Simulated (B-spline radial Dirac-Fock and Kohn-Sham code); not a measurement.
# Mt⁴⁺: non-radiative channels of the 3p1/2 vacancy

System: Mt⁴⁺, [Rn] 5f14 6d5 (predicted ground configuration).

Calculated with a B-spline atomic structure program, using one-electron (LDA, Dirac) transition rates at Dirac-Fock energies. Kinetic energies are configuration averages from the vacuum level; the two-hole energies are estimated from single-hole states.

| transition | kinetic energy (eV) | width (meV) | share (%) |
| --- | --- | --- | --- |
| M2-M4N1 | 125.0 | 817 | 4.8 |
| M2-M4N2 | 363.0 | 886 | 5.2 |
| M2-M3N5 | 719.5 | 322 | 1.9 |
| M2-M5N2 | 751.4 | 993 | 5.8 |
| M2-M3N6 | 1200.4 | 426 | 2.5 |
| M2-M4N5 | 1474.3 | 715 | 4.2 |
| M2-M4N6 | 1959.8 | 2540 | 14.8 |
| M2-M4N7 | 1987.8 | 4060 | 23.7 |
| M2-M4O6 | 2846.1 | 330 | 1.9 |
| M2-M4O7 | 2850.9 | 549 | 3.2 |

Coster-Kronig rates are the weakest part of this model and often come out 1.5 to 2.5 times too large. The listed channels hold 68 % of the non-radiative rate. Summed by principal shells, of 17.1 eV in all: MMN 73.2 %, MMO 13.1 %, MNN 8.5 %, MNO 3.2 %, MMP 1.2 %, MNP 0.4 %.
